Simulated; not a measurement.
Es31+, 68 electrons, occupied as [Xe] 4f14. Method: Dirac Kohn-Sham, PBE, spin-unpolarised, spherical densities, finite nucleus; Fermi nuclear charge, rms radius 5.85 fm (estimated from 0.836 A^(1/3) + 0.57 fm); computed with a radial shooting solver on a logarithmic mesh with Libxc functionals.

Normalised radial functions P(r) = r R(r) (large component), r in bohr:

r            4d3/2   4f5/2   4f7/2
0.0008561   0.0002  0.0000  0.0000
0.001267    0.0004  0.0000  0.0000
0.001875    0.0010  0.0000  0.0000
0.002775    0.0023  0.0000  0.0000
0.004107    0.0055  0.0000  0.0000
0.006078    0.0135  0.0001  0.0001
0.008995    0.0335  0.0005  0.0004
0.01331     0.0816  0.0019  0.0015
0.0197      0.1907  0.0073  0.0060
0.02916     0.4115  0.0263  0.0227
0.04315     0.7755  0.0871  0.0783
0.06386     1.1639  0.2568  0.2379
0.0945      1.1375  0.6396  0.6069
0.1399      0.1563  1.2637  1.2233
0.207      -1.4109  1.8384  1.8121
0.3063     -2.0099  1.8024  1.8088
0.4533     -1.1527  1.0643  1.0896
0.6656     -0.2713  0.3264  0.3420
0.985      -0.0180  0.0358  0.0387
1.458      -0.0002  0.0009  0.0010

4d3/2: eigenvalue -1867.4 eV, 1 radial node at r = 0.146 bohr, <r> = 0.309 bohr, 90 % of the charge inside 0.456 bohr. 4f5/2: eigenvalue -1421.0 eV, 0 radial nodes, <r> = 0.300 bohr, 90 % of the charge inside 0.458 bohr. 4f7/2: eigenvalue -1402.6 eV, 0 radial nodes, <r> = 0.305 bohr, 90 % of the charge inside 0.465 bohr.

Time and hardware: the run behind this needed 0.14 s of wall time on one thread (processor not recorded).
